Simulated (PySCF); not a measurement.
Predicted microwave data (PySCF, PBE0-D3(BJ)/def2-SVP geometry optimisation, gas phase) for one isomer of C6H13N:

```
Rotational constants : A = 8563, B = 1112, C = 1066 MHz
Dipole components    : |μa| = 0.97 D, |μb| = 0.34 D, |μc| = 0.89 D
Inertial defect      : -39.34 u·Å²
κ                    : -0.99
```

Problem. Which structure is it? (One computed conformer of each.)
A. `[CH3:1][C:2]1([CH3:3])[CH2:4][CH2:5][CH2:6][NH:7]1` with C1–C2–C4–C5 -106°, C2–C4–C5–C6 -33°, C4–C5–C6–N7 42°, C5–C6–N7–C2 -37° (2,2-dimethylpyrrolidine)
B. `[CH3:1][C:2]([CH3:3])=[N:4][CH:5]([CH3:6])[CH3:7]` with C2–N4–C5–C6 -109° (2-isopropyliminopropane)
C. `[NH2:1][CH:2]1[CH2:3][CH2:4][CH2:5][CH2:6][CH2:7]1` with H–N1–C2–C3 64° and 180°, N1–C2–C3–C4 179°, C2–C3–C4–C5 55°, C3–C4–C5–C6 -55°, C4–C5–C6–C7 55° (cyclohexylamine)
D. `[CH3:1][CH2:2][C@@H:3]1[CH2:4][C@H:5]1[CH2:6][NH2:7]` with C1–C2–C3–C4 -84°, C4–C5–C6–N7 -81°, C5–C6–N7–H 54° and -61°

Solution. D. It is CC[C@@H]1C[C@H]1CN, a near-prolate asymmetric top, point group C1. The candidates at the same level (rigid rotor, commonest isotopes):

| SMILES | A (MHz) | B (MHz) | C (MHz) | μa (D) | μb (D) | μc (D) | Δ (u·Å²) | point group | rotor |
| --- | --- | --- | --- | --- | --- | --- | --- | --- | --- |
| CC(C)=NC(C)C | 4251 | 1507 | 1444 | 0.81 | 1.39 | 0.83 | -104.22 | C1 | near-prolate asymmetric top |
| CC[C@@H]1C[C@H]1CN | 8563 | 1112 | 1066 | 0.97 | 0.34 | 0.89 | -39.34 | C1 | near-prolate asymmetric top |
| CC1(C)CCCN1 | 3949 | 2250 | 2119 | 0.02 | 0.37 | 0.82 | -114.13 | C1 | asymmetric top |
| NC1CCCCC1 | 4280 | 2218 | 1611 | 0.43 | 1.04 | 0.48 | -32.15 | – | asymmetric top |

`CC1(C)CCCN1` has B 102 % too high; `CC(C)=NC(C)C` has A 50 % too low; `NC1CCCCC1` has B 99 % too high. No structure here is proved a minimum.

Run times: 4 timed runs behind this (PBE0-D3(BJ)/def2-SVP geometry optimisation; inputs of 20 atoms) took 38 to 88 s of wall time each, on one thread of Arm Neoverse V1 (where recorded). Some hosts were shared with other jobs.
